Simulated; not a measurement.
## Molecular dynamics of C₃H₁₀Si

Input file:

```yaml
crystal:
  periodic: [false, false, false]
  atoms:
    - { symbol: Si, position_ang: [-0.509, 0.6008, 0.2248] }
    - { symbol: C, position_ang: [1.6132, 0.1826, 0.0791] }
    - { symbol: C, position_ang: [-0.342, 0.3223, -1.6202] }
    - { symbol: H, position_ang: [0.9281, 0.0213, -1.1496] }
    - { symbol: H, position_ang: [-0.7496, 1.862, 0.9363] }
    - { symbol: C, position_ang: [-1.309, -0.8111, 1.2077] }
    - { symbol: H, position_ang: [2.1787, 0.8877, -0.5292] }
    - { symbol: H, position_ang: [2.0626, 0.3346, 1.0806] }
    - { symbol: H, position_ang: [1.8645, -0.8589, -0.1232] }
    - { symbol: H, position_ang: [-0.9659, -0.4318, -2.0853] }
    - { symbol: H, position_ang: [-0.3377, 1.2088, -2.2436] }
    - { symbol: H, position_ang: [-0.8043, -0.9838, 2.1538] }
    - { symbol: H, position_ang: [-1.2779, -1.7384, 0.644] }
    - { symbol: H, position_ang: [-2.3518, -0.596, 1.4247] }
magnetization:
  spin_polarized: true
basis:
  gaussian: { orbitals: STO-3G }
hamiltonian:
  xc: hf
md:
  timestep: 0.5
  n_steps: 150
  ensemble: nve
  temperature: 1000.0
  initial_velocities: maxwell_boltzmann
  seed: 323986
```

Launched with:

```bash
$ dft run input.yaml --threads 1 --pin off --max-ram 2048MiB --backend cpu --events-out ev --progress --plain --runs-dir out
```

It starts from a rough guess of a transition structure, not a stationary point.

Output, in part (one step line in 6, the closing report, with atoms numbered from 0):

```
md step     0: t =     0.00 fs  T =  1000.0 K  F+E_penalty+E_count = -10979.16999687 eV  E_kin = 1.551120 eV  conserved = -10977.61887688 eV  (32 SCF iters)
md step     6: t =     3.00 fs  T =  2682.4 K  F+E_penalty+E_count = -10981.82173130 eV  E_kin = 4.160720 eV  conserved = -10977.66101100 eV  (26 SCF iters)
md step    12: t =     6.00 fs  T =  3363.7 K  F+E_penalty+E_count = -10982.88680872 eV  E_kin = 5.217470 eV  conserved = -10977.66933886 eV  (22 SCF iters)
md step    18: t =     9.00 fs  T =  2294.2 K  F+E_penalty+E_count = -10981.18316375 eV  E_kin = 3.558542 eV  conserved = -10977.62462170 eV  (28 SCF iters)
md step    24: t =    12.00 fs  T =  3259.0 K  F+E_penalty+E_count = -10982.68877689 eV  E_kin = 5.055130 eV  conserved = -10977.63364703 eV  (23 SCF iters)
md step    30: t =    15.00 fs  T =  2419.5 K  F+E_penalty+E_count = -10981.33944687 eV  E_kin = 3.752935 eV  conserved = -10977.58651212 eV  (22 SCF iters)
md step    36: t =    18.00 fs  T =  2688.4 K  F+E_penalty+E_count = -10981.80063438 eV  E_kin = 4.170065 eV  conserved = -10977.63056976 eV  (24 SCF iters)
md step    42: t =    21.00 fs  T =  2408.2 K  F+E_penalty+E_count = -10981.35853032 eV  E_kin = 3.735472 eV  conserved = -10977.62305817 eV  (24 SCF iters)
md step    48: t =    24.00 fs  T =  3238.9 K  F+E_penalty+E_count = -10982.67429331 eV  E_kin = 5.023972 eV  conserved = -10977.65032156 eV  (21 SCF iters)
md step    54: t =    27.00 fs  T =  3350.3 K  F+E_penalty+E_count = -10982.83489249 eV  E_kin = 5.196702 eV  conserved = -10977.63819091 eV  (22 SCF iters)
md step    60: t =    30.00 fs  T =  2391.9 K  F+E_penalty+E_count = -10981.33630087 eV  E_kin = 3.710089 eV  conserved = -10977.62621201 eV  (26 SCF iters)
md step    66: t =    33.00 fs  T =  3191.4 K  F+E_penalty+E_count = -10982.61291164 eV  E_kin = 4.950175 eV  conserved = -10977.66273663 eV  (23 SCF iters)
md step    72: t =    36.00 fs  T =  2481.3 K  F+E_penalty+E_count = -10981.51566732 eV  E_kin = 3.848828 eV  conserved = -10977.66683894 eV  (24 SCF iters)
md step    78: t =    39.00 fs  T =  1533.0 K  F+E_penalty+E_count = -10980.00882905 eV  E_kin = 2.377920 eV  conserved = -10977.63090940 eV  (28 SCF iters)
md step    84: t =    42.00 fs  T =  2125.1 K  F+E_penalty+E_count = -10980.93020176 eV  E_kin = 3.296356 eV  conserved = -10977.63384540 eV  (28 SCF iters)
md step    90: t =    45.00 fs  T =  2485.3 K  F+E_penalty+E_count = -10981.49282746 eV  E_kin = 3.855064 eV  conserved = -10977.63776302 eV  (24 SCF iters)
md step    96: t =    48.00 fs  T =  1937.4 K  F+E_penalty+E_count = -10980.64512514 eV  E_kin = 3.005159 eV  conserved = -10977.63996613 eV  (27 SCF iters)
md step   102: t =    51.00 fs  T =  2153.1 K  F+E_penalty+E_count = -10980.96707816 eV  E_kin = 3.339792 eV  conserved = -10977.62728589 eV  (28 SCF iters)
md step   108: t =    54.00 fs  T =  3091.9 K  F+E_penalty+E_count = -10982.43271014 eV  E_kin = 4.795953 eV  conserved = -10977.63675752 eV  (23 SCF iters)
md step   114: t =    57.00 fs  T =  1952.7 K  F+E_penalty+E_count = -10980.66167220 eV  E_kin = 3.028809 eV  conserved = -10977.63286321 eV  (24 SCF iters)
md step   120: t =    60.00 fs  T =  1575.0 K  F+E_penalty+E_count = -10980.06947551 eV  E_kin = 2.443003 eV  conserved = -10977.62647228 eV  (25 SCF iters)
md step   126: t =    63.00 fs  T =  2521.8 K  F+E_penalty+E_count = -10981.54294949 eV  E_kin = 3.911669 eV  conserved = -10977.63128018 eV  (23 SCF iters)
md step   132: t =    66.00 fs  T =  2719.1 K  F+E_penalty+E_count = -10981.85218541 eV  E_kin = 4.217578 eV  conserved = -10977.63460712 eV  (22 SCF iters)
md step   138: t =    69.00 fs  T =  1997.7 K  F+E_penalty+E_count = -10980.72106129 eV  E_kin = 3.098598 eV  conserved = -10977.62246359 eV  (27 SCF iters)
md step   144: t =    72.00 fs  T =  3134.2 K  F+E_penalty+E_count = -10982.50559422 eV  E_kin = 4.861593 eV  conserved = -10977.64400088 eV  (21 SCF iters)
md step   150: t =    75.00 fs  T =  3150.7 K  F+E_penalty+E_count = -10982.53007725 eV  E_kin = 4.887180 eV  conserved = -10977.64289705 eV  (41 SCF iters)
Total energy: -10982.53007725 eV, -403.6005361128 hartree
Atom 0 at    -0.279762     0.500173    -0.028214 Å, force     2.446318    -0.318813     6.199252 eV/Å
Atom 1 at     1.593191     0.270110     0.734094 Å, force    -1.550636     0.289801    -0.176644 eV/Å
Atom 2 at    -0.787326     0.217740    -1.710270 Å, force     4.047252    -0.169620     0.793069 eV/Å
Atom 3 at    -0.787297     1.316058    -1.882103 Å, force    -0.362027    -2.180225    -3.055750 eV/Å
Atom 4 at    -0.634143     1.817229     0.260147 Å, force     0.097327     1.070345     0.187017 eV/Å
Atom 5 at    -1.219830    -0.599824     1.122669 Å, force    -0.972397    -1.182869    -0.476169 eV/Å
Atom 6 at     2.345974     1.030821     0.445661 Å, force    -0.717340    -0.979262    -0.193105 eV/Å
Atom 7 at     1.482079     0.373004     1.814017 Å, force    -0.580387     0.856639    -0.201917 eV/Å
Atom 8 at     2.026962    -0.738409     0.749192 Å, force    -0.210204     0.456624    -1.481794 eV/Å
Atom 9 at     0.030696    -0.479446    -1.964578 Å, force     0.087258     2.135084    -2.059189 eV/Å
Atom 10 at    -1.574366    -0.439332    -1.869088 Å, force    -2.861723     0.258498    -0.173094 eV/Å
Atom 11 at    -1.853302    -1.182333     0.455438 Å, force     0.288436    -0.515797     0.464510 eV/Å
Atom 12 at    -1.930623    -0.248681     1.880084 Å, force     1.152364     0.482119    -0.239186 eV/Å
Atom 13 at    -0.464065    -1.254071     1.550995 Å, force    -0.864243    -0.202524     0.413001 eV/Å
Dipole moment:     0.042493    -0.025300    -0.140542 e Å
```

The run went to its last step. The conserved energy stayed within 5 meV per atom of its start (net change -1.7 meV per atom), so there is no drift, though single steps change it by up to 72 meV in the whole system, a sign of fast motions only just resolved. The system heated up, since it started high on the potential surface and ran downhill. A run of 0.075 ps of so small a system gives no equilibrium averages. The orbitals stay closed-shell, which can raise the energy where a bond breaks towards radicals; this wasn't checked here. Limits of this set-up: minimal basis.

The step under study would form C2–H4 and break Si1–C2, C3–H4. These pairs go: C2–H4 1.42 → 3.69 Å, Si1–C2 2.17 → 2.04 Å, C3–H4 1.39 → 1.11 Å. In the last frame they stand as before the step (other bonds may differ from the relaxed reactants and products). It ends as one piece, C3H10Si. Pairs count as bonded within 1.25 times the sum of covalent radii (0.12 Å more for H–H).

Last frame:

```xyz
14
Properties=species:S:1:pos:R:3
Si -0.280 0.500 -0.028
C 1.593 0.270 0.734
C -0.787 0.218 -1.710
H -0.787 1.316 -1.882
H -0.634 1.817 0.260
C -1.220 -0.600 1.123
H 2.346 1.031 0.446
H 1.482 0.373 1.814
H 2.027 -0.738 0.749
H 0.031 -0.479 -1.965
H -1.574 -0.439 -1.869
H -1.853 -1.182 0.455
H -1.931 -0.249 1.880
H -0.464 -1.254 1.551
```

Run time: 110 s on 1 thread of Arm Neoverse V1 (shared host), peak memory 0.09 GiB.
